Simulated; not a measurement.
Reaction (formal loss of a carbene): `BCN[SiH2]C` → `BN[SiH2]C` + `[CH2]` (triplet)

Isolated molecules relaxed with PBE0-D4/def2-TZVP; ΔE leaves out vibrations. CCSD(T)/CBS is the MP2 limit (def2-TZVPP, def2-QZVPP) plus CCSD(T) − MP2 in def2-TZVPP, frozen cores. This one scheme is used for every species. DFT in def2-TZVPP. B3LYP here is the variant with VWN-RPA as its local correlation; programs differ in this. Triplets are unrestricted, without spin–orbit coupling. Each species was taken in one conformer, which may not be the lowest.

`BCN[SiH2]C`:

Z-matrix (Å, degrees):
```
C
N 1 1.443
B 1 1.544 2 118.3
H 1 1.113 2 112.7 3 -119.6
H 1 1.103 2 111.5 3 125.7
Si 2 1.719 1 124.4 3 171.9
H 2 1.006 1 113.9 3 11.4
H 3 1.200 1 121.8 2 -6.1
H 3 1.197 1 118.7 2 176.0
C 6 1.867 2 111.8 1 62.9
H 6 1.497 2 112.1 1 -57.5
H 6 1.488 2 106.0 1 -175.7
H 10 1.092 6 111.1 2 60.2
H 10 1.093 6 110.4 2 -179.4
H 10 1.093 6 111.1 2 -60.3
```

`BN[SiH2]C`:

Z-matrix (Å, degrees):
```
Si
N 1 1.750
C 1 1.864 2 111.8
H 1 1.489 2 108.3 3 -120.2
H 1 1.483 2 106.7 3 121.6
B 2 1.397 1 126.8 3 -107.1
H 2 1.011 1 116.6 3 72.0
H 3 1.093 1 110.5 2 -178.9
H 3 1.092 1 110.8 2 61.1
H 3 1.093 1 111.1 2 -59.1
H 6 1.199 2 119.8 1 179.0
H 6 1.198 2 119.0 1 -0.9
```

`[CH2]` (triplet):

Cartesian coordinates in Å:
```
C -0.175 0.132 -0.168
H -0.674 -0.577 0.474
H 0.849 0.445 -0.306
```

| level | ΔE (eV) | difference from CCSD(T)/CBS |
| --- | --- | --- |
| PBE-D4 | 2.76 | 0.13 |
| r2SCAN-D4 | 2.42 | -0.21 |
| PBE0-D4 | 2.66 | 0.03 |
| B3LYP-D4 | 2.59 | -0.04 |
| ωB97X-V | 2.81 | 0.18 |
| ωB97M-V | 2.69 | 0.06 |
| B2PLYP | 2.52 | -0.11 |
| PBE | 2.69 | 0.06 |
| r2SCAN | 2.40 | -0.23 |
| PBE0 | 2.60 | -0.03 |
| B3LYP | 2.48 | -0.15 |
| HF/def2-TZVPP | 1.16 | -1.47 |
| MP2/def2-TZVPP | 2.60 | -0.03 |
| SCS-MP2/def2-TZVPP | 2.63 | 0.00 |
| CCSD/def2-TZVPP | 2.40 | -0.23 |
| CCSD(T)/def2-TZVPP | 2.50 | -0.13 |
| HF/def2-QZVPP | 1.16 | -1.47 |
| MP2/def2-QZVPP | 2.68 | 0.05 |
| SCS-MP2/def2-QZVPP | 2.72 | 0.09 |
| HF/CBS(def2) | 1.16 | -1.47 |
| MP2/CBS(def2) | 2.73 | 0.10 |
| CCSD/CBS(def2) | 2.54 | -0.09 |
| CCSD(T)/CBS | 2.63 | 0 |

Largest T1 diagnostic among the species: 0.012.

From PBE to PBE0 (25 % exact exchange), in def2-TZVPP and without D4, ΔE moves by −0.09 eV. The D4 term adds +0.11 eV with B3LYP and +0.06 eV with PBE0; it sums over pairs of atoms, weighted by their polarisabilities, and B3LYP, whose exchange is more repulsive, gets the larger term. In def2-TZVPP, CCSD(T) changes the Hartree–Fock value by +1.34 eV (the triples alone add +0.10 eV) and MP2 changes it by +1.44 eV.

CCSD(T)/CBS has its own doubt, a few kJ/mol and more with outer-core shells, so smaller differences from it don't rank the levels.

Wall-clock times of runs on species here (3 to 15 atoms): PBE-D4/def2-TZVPP single point (3 runs), 0.5 to 4.6 s each on 2 to 4 threads; CCSD(T)/def2-TZVPP single point (3 runs), 1 s to 18 min each on 2 to 4 threads, plus one NVIDIA H100 GPU for one of the runs; B3LYP-D4/def2-TZVPP single point (3 runs), 0.66 to 7.5 s each on 2 to 4 threads; CCSD(T)/def2-QZVPP single point (2 runs), 5.5 to 17 s each on 2 threads, plus one NVIDIA H100 GPU for one of the runs; MP2/def2-QZVPP single point, 36 s on 4 threads; PBE0-D4/def2-TZVP vibrational analysis (2 runs), 1.9 s to 3.8 min each on 2 threads. They ran on AMD EPYC 7R13 or Arm Neoverse V1 (where recorded). Some hosts and some GPUs were shared, so the times are rough. The program was a development build.
